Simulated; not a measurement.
`CC(C)BCl` + `N=C=O` → `O=C=NBCl` + `CCC`  (ligand exchange at a B–C bond)

Calculated with an electronic-structure code (gas phase, PBE0-D4/def2-TZVP geometries, no zero-point term in ΔE). CCSD(T)/CBS adds triple-zeta CCSD(T) − MP2 to the extrapolated MP2 energy (def2 sets, frozen cores). This one scheme is used for every species. DFT in def2-TZVPP. B3LYP here is the variant with VWN-RPA as its local correlation; programs differ in this. HSE06 is defined as in plane-wave codes. Each species was taken in one conformer, which may not be the lowest.

`CC(C)BCl`:

Cartesian coordinates in Å:
```
C -0.692 -1.191 -0.367
C 0.346 -0.124 -0.049
C 0.077 1.178 -0.813
B 0.609 0.176 1.456
Cl -0.138 -0.736 2.749
H -0.472 -2.135 0.136
H -1.687 -0.875 -0.042
H -0.741 -1.382 -1.442
H 1.335 -0.486 -0.389
H 0.847 1.929 -0.622
H -0.886 1.607 -0.524
H 0.043 0.994 -1.890
H 1.357 1.043 1.798
```

`N=C=O`:

```xyz
4

N     0.140    0.159   -0.736
C    -0.117   -0.342    0.333
O    -0.377   -0.945    1.290
H     0.354    1.128   -0.888
```

`O=C=NBCl`:

```xyz
6

O    -1.126    2.279   -0.670
C    -0.561    1.276   -0.541
N     0.056    0.246   -0.495
B     0.478   -0.903    0.193
Cl   -0.039   -1.202    1.839
H     1.193   -1.696   -0.327
```

`CCC`:

Z-matrix (Å, degrees):
```
C
C 1 1.519
H 1 1.094 2 111.1
H 1 1.094 2 111.1 3 119.5
H 1 1.093 2 111.7 3 -120.3
C 2 1.519 1 112.7 3 -59.7
H 2 1.095 1 109.5 3 178.2
H 2 1.095 1 109.5 3 62.4
H 6 1.094 2 111.0 1 59.7
H 6 1.093 2 111.7 1 -180.0
H 6 1.094 2 111.1 1 -59.7
```

```
             level  ΔE (kcal/mol)
            B97M-V          -26.6
          HSE06-D4          -25.7
           ωB97X-V          -25.1
           ωB97M-V          -25.1
             B3LYP          -28.5
             BHLYP          -28.6
SCS-MP2/def2-QZVPP          -25.9
     MP2/CBS(def2)          -25.2
```

Question: What does CCSD(T)/CBS give? (An estimate is asked.)

Answer: the program gave: -24.7 kcal/mol. The listed levels differ from it by -1.9, -1.0, -0.4, -0.4, -3.8, -3.9, -1.2, -0.5 kcal/mol.

Largest T1 diagnostic among the species: 0.018.

The D4 term adds +1.4 kcal/mol with B3LYP and +0.8 kcal/mol with PBE0; it sums over pairs of atoms, weighted by their polarisabilities, and B3LYP, whose exchange is more repulsive, gets the larger term. At CCSD(T), def2-SVP lies −3.6 kcal/mol from the extrapolated value and def2-TZVPP −0.3 kcal/mol.

CCSD(T)/CBS has its own doubt, a few kJ/mol and more with outer-core shells, so smaller differences from it don't rank the levels.

Wall times of runs on species here (4 to 13 atoms): HSE06-D4/def2-TZVPP single point, 1.6 s on 2 threads; CCSD(T)/def2-SVP single point (4 runs), 0.55 to 6.5 s each on 2 to 4 threads; B97M-V/def2-TZVPP single point (4 runs), 3.7 to 11 s each on 2 to 4 threads; MP2/def2-QZVPP single point (3 runs), 8 to 30 s each on 2 to 4 threads; CCSD(T)/def2-QZVPP single point, 28 s on 2 threads; PBE0-D4/def2-TZVP vibrational analysis (4 runs), 16 s to 3.2 min each on 2 to 4 threads. The processor was Arm Neoverse V1 (where recorded). Some hosts were shared, and the program was a development build.
